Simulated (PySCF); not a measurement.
An unknown gives this computed stick spectrum. Level of theory: TDDFT CAM-B3LYP/def2-SVPD, vertical, gas phase, core orbitals frozen in the response in PySCF 2.14.0, density-fitted response routines. Geometries: GFN2-xTB, one conformer each.

```
state  E (eV)       f
   S1    4.46  0.0001
   S2    4.93  0.0003
   S3    5.63   0.123
   S4    6.27  0.0002
   S5    6.39   0.026
   S6    6.77  0.0014
   S7    7.43   0.187
   S8    7.67  0.0044
```

Triplets computed (Tamm–Dancoff): 4.09, 4.16, 4.56 eV.

Question: Which structure fits?
A. `C(C)#CC(=O)Cl`
B. `O=C1C=C(Cl)C1`
C. `O=[S@]1C=CCCC1`
D. `C[SiH2][Si@H](Cl)CCl`

Answer: A. Its S1 lies at 4.46 eV; the nearest of the others has S1 at 4.08 eV. S1 is HOMO→LUMO (86%). Löwdin shares by element: HOMO carbon 53% or more, chlorine 26%, oxygen 10%; LUMO carbon 59% or more, oxygen 25% (atoms not listed hold the other 16%). At the same level the other candidates give, for their lowest levels:
- `O=C1C=C(Cl)C1`: 4.08 eV (f 0.000); 5.81 eV (f 0.289); 6.47 eV (f 0.000); 6.74 eV (f 0.000); 7.25 eV (f 0.011); T1 3.65 eV; HOMO -9.04, LUMO -0.65 eV
- `O=[S@]1C=CCCC1`: 5.13 eV (f 0.028); 5.84 eV (f 0.015); 6.09 eV (f 0.022); 6.45 eV (f 0.009); 6.76 eV (f 0.010); T1 4.19 eV; HOMO -7.96, LUMO 0.49 eV
- `C[SiH2][Si@H](Cl)CCl`: 6.52 eV (f 0.010); 6.85 eV (f 0.062); 6.93 eV (f 0.011); 7.19 eV (f 0.014); 7.26 eV (f 0.006); T1 5.89 eV; HOMO -9.35, LUMO 0.40 eV

Timing: 4 timed runs behind this (TDDFT CAM-B3LYP/def2-SVPD; inputs of 9 to 15 atoms) took 19 to 89 s of wall time each, on one thread of Arm Neoverse V1 or Arm Neoverse V2 (where recorded). Some hosts were shared with other jobs, which can slow a run.
